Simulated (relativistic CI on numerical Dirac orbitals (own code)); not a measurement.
**Inner-shell lines of Md LXXVI**

These numbers are calculated, not measured: Dirac-Coulomb-Breit CI, KLI orbitals optimised for each configuration, model QED, unscaled Slater integrals (own radial code, finite nucleus).

Configurations in the expansion (outside the closed core 2s2 2p6 3s2 3p6): 1s2 3d8, 1s 3d8 4p. Levels of other configurations are missing.

The table holds the strongest lines. The upper levels have an inner-shell vacancy. Auger decay, open to those above the ionisation limit, is not computed, and radiative decays to configurations outside the model are missing too. Absolute energies can be off by a few tenths of a per cent, so close lines can change order. LS names give the leading component, which can be well under half, for lower levels too. Brackets number the levels in order of energy.

```csv
E (eV),Upper,Lower,A (s⁻¹),gA (s⁻¹)
144992.4,1s 3d8 4p 3G°_5 [10],1s2 3d8 3F_4 [1],2.51e+15,2.76e+16
144993.7,1s 3d8 4p 3D°_3 [14],1s2 3d8 1D_2 [2],2.49e+15,1.74e+16
144994.0,1s 3d8 4p 5D°_4 [11],1s2 3d8 3F_4 [1],2.23e+15,2.01e+16
144997.7,1s 3d8 4p 3D°_3 [12],1s2 3d8 3F_4 [1],2.54e+15,1.78e+16
145002.5,1s 3d8 4p 3H°_5 [24],1s2 3d8 1G_4 [6],2.53e+15,2.78e+16
145004.4,1s 3d8 4p 5G°_4 [20],1s2 3d8 3F_3 [4],2.47e+15,2.23e+16
145008.4,1s 3d8 4p 3F°_3 [21],1s2 3d8 3F_3 [4],2.16e+15,1.51e+16
145008.8,1s 3d8 4p 3D°_3 [25],1s2 3d8 3P_2 [5],2.29e+15,1.60e+16
145010.4,1s 3d8 4p 3F°_4 [29],1s2 3d8 1G_4 [6],2.21e+15,1.99e+16
145016.5,1s 3d8 4p 3G°_3 [52],1s2 3d8 3F_2 [8],2.51e+15,1.76e+16
145018.0,1s 3d8 4p 3G°_3 [33],1s2 3d8 1G_4 [6],2.52e+15,1.77e+16
145583.0,1s 3d8 4p 3D°_3 [39],1s2 3d8 3F_4 [1],1.92e+15,1.34e+16
145584.2,1s 3d8 4p 3G°_5 [40],1s2 3d8 3F_4 [1],5.62e+15,6.19e+16
145586.0,1s 3d8 4p 3P°_2 [49],1s2 3d8 1D_2 [2],4.79e+15,2.40e+16
145587.4,1s 3d8 4p 1P°_1 [57],1s2 3d8 1S_0 [3],5.73e+15,1.72e+16
145588.0,1s 3d8 4p 3D°_3 [42],1s2 3d8 3F_4 [1],3.09e+15,2.16e+16
145588.2,1s 3d8 4p 3F°_4 [43],1s2 3d8 3F_4 [1],4.34e+15,3.91e+16
145588.2,1s 3d8 4p 3D°_3 [50],1s2 3d8 1D_2 [2],4.83e+15,3.38e+16
145589.4,1s 3d8 4p 1P°_1 [51],1s2 3d8 1D_2 [2],4.80e+15,1.44e+16
145591.7,1s 3d8 4p 3F°_3 [73],1s2 3d8 1G_4 [6],2.04e+15,1.43e+16
145593.9,1s 3d8 4p 3F°_4 [77],1s2 3d8 1G_4 [6],1.78e+15,1.60e+16
145597.6,1s 3d8 4p 3P°_2 [74],1s2 3d8 3P_2 [5],4.56e+15,2.28e+16
145597.8,1s 3d8 4p 3D°_2 [64],1s2 3d8 3F_3 [4],3.34e+15,1.67e+16
145597.9,1s 3d8 4p 3D°_3 [75],1s2 3d8 3P_2 [5],2.47e+15,1.73e+16
145598.8,1s 3d8 4p 3G°_4 [66],1s2 3d8 3F_3 [4],4.30e+15,3.87e+16
145599.0,1s 3d8 4p 1H°_5 [83],1s2 3d8 1G_4 [6],5.39e+15,5.92e+16
145600.3,1s 3d8 4p 3F°_3 [67],1s2 3d8 3F_3 [4],3.40e+15,2.38e+16
145601.0,1s 3d8 4p 3D°_1 [79],1s2 3d8 3P_2 [5],4.57e+15,1.37e+16
145601.6,1s 3d8 4p 3D°_2 [87],1s2 3d8 3P_1 [7],4.24e+15,2.12e+16
145602.5,1s 3d8 4p 3D°_1 [88],1s2 3d8 3P_1 [7],5.63e+15,1.69e+16
145603.6,1s 3d8 4p 3G°_3 [85],1s2 3d8 1G_4 [6],2.14e+15,1.50e+16
145607.6,1s 3d8 4p 1G°_4 [89],1s2 3d8 1G_4 [6],3.90e+15,3.51e+16
145613.4,1s 3d8 4p 1P°_1 [99],1s2 3d8 3P_0 [9],5.73e+15,1.72e+16
145614.5,1s 3d8 4p 3F°_2 [96],1s2 3d8 3F_2 [8],3.84e+15,1.92e+16
145616.3,1s 3d8 4p 3G°_3 [97],1s2 3d8 3F_2 [8],4.87e+15,3.41e+16
```

The run behind this needed 0.12 s (wall time) on one thread (processor not recorded).
